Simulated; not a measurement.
CH8O2Si2 can be A, `O[SiH2]C(O)[SiH3]`, or B, `C[SiH](O)O[SiH3]`.

Calculated with an electronic-structure code (gas phase, PBE0-D4/def2-TZVP geometries, no zero-point term in ΔE). CBS: MP2 limit from def2 TZ/QZ plus the TZ coupled-cluster correction, frozen cores. DFT in def2-TZVPP. B3LYP here is the variant with VWN-RPA as its local correlation; programs differ in this. One conformer a species, not always the lowest.

Task: Which is lower in electronic energy at CCSD(T)/CBS, and by how much? (Best estimate.)

Result: the program gave: B, by 345.5 kJ/mol.

Task: Give E(B) − E(A) in kJ/mol with B3LYP-D4, PBE-D4, PBE0-D4, HF/def2-TZVPP, r2SCAN-D4, B2PLYP, ωB97M-V. (Estimate.)

Result: the program gave: B3LYP-D4 -341.1, PBE-D4 -313.8, PBE0-D4 -328.1, HF/def2-TZVPP -373.5, r2SCAN-D4 -342.4, B2PLYP -348.9, ωB97M-V -340.1. None reverses the order clearly.

Largest T1 diagnostic: 0.012.

From PBE to PBE0 (25 % exact exchange), in def2-TZVPP and without D4, E(B) − E(A) moves by −14.1 kJ/mol. In def2-TZVPP, CCSD(T) changes the Hartree–Fock value by +30.5 kJ/mol (the triples alone add +5.3 kJ/mol) and MP2 changes it by +19.8 kJ/mol.

Wall-clock times of runs on species here: CCSD(T)/def2-TZVPP single point (2 runs), 6.5 s to 4.7 min each. They ran on 2 to 4 threads of AMD EPYC 7R13 or Arm Neoverse V1, plus one NVIDIA H100 GPU for one of the runs. Shared hosts and GPUs; development build.
